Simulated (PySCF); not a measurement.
A PySCF script (with the pyscf-properties extension) for the NMR shieldings of `C[C@@H]1[SiH2][Ge@@H]([GeH3])[N]1C`, C3H13Ge2NSi, on a GFN2-xTB geometry:

```python
import basis_set_exchange as bse
import numpy as np
from pyscf import gto, dft
from pyscf.prop import nmr

atoms = """
C    -2.438766   -0.647222   -0.135390
C    -0.976961   -1.047039   -0.334327
Si   -0.212181   -1.847693    1.238299
Ge    0.813269    0.290747    1.147501
Ge    2.981175    1.228392    0.601305
N    -0.069925    0.085662   -0.457526
C    -0.235417    0.972733   -1.573660
H    -2.824737   -0.133852   -1.014772
H    -2.526539    0.023964    0.719144
H    -3.052063   -1.528229    0.043069
H    -0.913347   -1.669424   -1.239802
H    -1.185936   -2.156648    2.288890
H     0.636110   -3.010678    0.962728
H     0.132089    1.422155    2.002211
H     4.021693    1.082648    1.682039
H     3.001496    2.705035    0.296668
H     3.633718    0.601665   -0.601689
H    -1.141557    1.589957   -1.506590
H     0.628057    1.641311   -1.609228
H    -0.275327    0.407195   -2.511906
"""
names = dict.fromkeys(["C", "Si", "Ge", "N", "H"], "pcSseg-1")
basis = {el: gto.basis.parse(bse.get_basis(n, elements=[el], fmt="nwchem")) for el, n in names.items()}
mol = gto.M(atom=atoms, basis=basis, charge=0, verbose=0)
mf = dft.RKS(mol, xc="PBE0")
mf.grids.level = 2
mf.grids.alignment = dft.numint.BLKSIZE   # the property module wants whole blocks of grid points
mf.conv_tol = 1e-9
mf.kernel()

calc = nmr.RKS(mf)   # GIAO
C = mf.mo_coeff
Co = C[:, mf.mo_occ > 0]
resp = mf.gen_response(singlet=True, hermi=2)
def vind(x):   # induced exchange potential for any number of trial vectors
    d = np.einsum("pi,xij,qj->xpq", C, 2 * x.reshape(-1, C.shape[1], Co.shape[1]), Co, optimize=True)
    return np.einsum("xpq,pi,qj->xij", resp(d - d.transpose(0, 2, 1)), C, Co, optimize=True).ravel()
mo1, _ = nmr.rhf.solve_mo1(calc, with_cphf=vind)
sigma = calc.kernel(mo1)
for i, s in enumerate(sigma):   # ppm
    w = np.linalg.eigvalsh((s + s.T) / 2)
    print("%2d %-2s iso %8.1f  s11 %8.1f  s22 %8.1f  s33 %8.1f" % (i, mol.atom_pure_symbol(i), w.mean(), *w))
```

Problem. What does it print?

Solution. 
```
 0 C  iso    166.8  s11    150.1  s22    167.7  s33    182.5
 1 C  iso    127.4  s11     96.7  s22    113.8  s33    171.8
 2 Si iso    382.5  s11    334.4  s22    373.7  s33    439.5
 3 Ge iso   1392.7  s11   1227.5  s22   1293.3  s33   1657.4
 4 Ge iso   1675.9  s11   1604.3  s22   1675.2  s33   1748.1
 5 N  iso    223.1  s11    157.7  s22    242.0  s33    269.5
 6 C  iso    146.1  s11    118.4  s22    133.8  s33    186.1
 7 H  iso     29.7  s11     24.8  s22     28.8  s33     35.7
 8 H  iso     30.5  s11     26.8  s22     30.1  s33     34.5
 9 H  iso     30.6  s11     26.2  s22     27.9  s33     37.8
10 H  iso     28.2  s11     23.9  s22     27.4  s33     33.4
11 H  iso     27.2  s11     23.6  s22     25.1  s33     33.0
12 H  iso     26.8  s11     23.9  s22     24.5  s33     32.1
13 H  iso     24.9  s11     18.3  s22     21.5  s33     34.9
14 H  iso     28.4  s11     21.8  s22     22.5  s33     40.8
15 H  iso     28.0  s11     21.2  s22     22.9  s33     40.0
16 H  iso     28.3  s11     21.5  s22     23.3  s33     40.1
17 H  iso     28.8  s11     23.8  s22     26.6  s33     35.8
18 H  iso     29.2  s11     23.2  s22     29.6  s33     34.9
19 H  iso     29.4  s11     25.3  s22     26.2  s33     36.8
```

These numbers come from an equivalent density-fitted implementation of the same equations, which agrees with the script to about 0.01 ppm for H and up to a few tenths of a ppm for heavy atoms, so last digits may differ.

Relativistic effects, spin–orbit coupling among them, are left out; they matter for Ge and for the light atoms bonded to it.

Size and cost of the density-fitted run: 239 basis functions, 70 s wall time on 1 thread of an Arm Neoverse V1, shared host; peak memory 1.1 GiB.
